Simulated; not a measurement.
Reactions of `OB[SiH2][ZnH]`.

Isolated molecules relaxed with PBE0-D4/def2-TZVP; ΔE leaves out vibrations. CCSD(T)/CBS adds triple-zeta CCSD(T) − MP2 to the extrapolated MP2 energy (def2 sets, frozen cores). This one scheme is used for every species. Scalar relativity is left out up to krypton. Each species was taken in one conformer, which may not be the lowest.

(1) Order these by ΔE at CCSD(T)/CBS, lowest first. (Estimate.)
A. `OB[SiH2][ZnH]` + `BC[SiH3]` → `B[CH]([SiH3])[ZnH]` + `OB[SiH3]`
B. `OB[SiH2][ZnH]` + CH₃OH → `CO[SiH2]BO` + `[ZnH2]`
C. `OB[SiH2][ZnH]` + `C=O` → `O=C[SiH2]BO` + `[ZnH2]`
D. `OB[SiH2][ZnH]` + `O[SiH3]` → `O[SiH2][SiH2][ZnH]` + `BO`
E. `OB[SiH2][ZnH]` + BH₃ → `B[SiH2]BO` + `[ZnH2]`
F. `OB[SiH2][ZnH]` + `BC` → `BC[SiH2]BO` + `[ZnH2]`
G. `OB[SiH2][ZnH]` + `[AlH3]` → `[AlH2][SiH2][ZnH]` + `BO`

Largest T1 diagnostic: 0.017, for `O=C[SiH2]BO`.

## Answers

(1) B (-59.2 kJ/mol), G (-38.0 kJ/mol), D (-16.8 kJ/mol), A (-4.5 kJ/mol), F (+19.4 kJ/mol), C (+31.0 kJ/mol), E (+45.1 kJ/mol).

Wall times of runs on species here: PBE0-D4/def2-TZVP vibrational analysis (14 runs), 3.5 s to 3 min each. They ran on 2 to 4 threads of various AMD EPYC, Arm Neoverse and Intel Xeon processors (where recorded). Some shared hosts; development build.
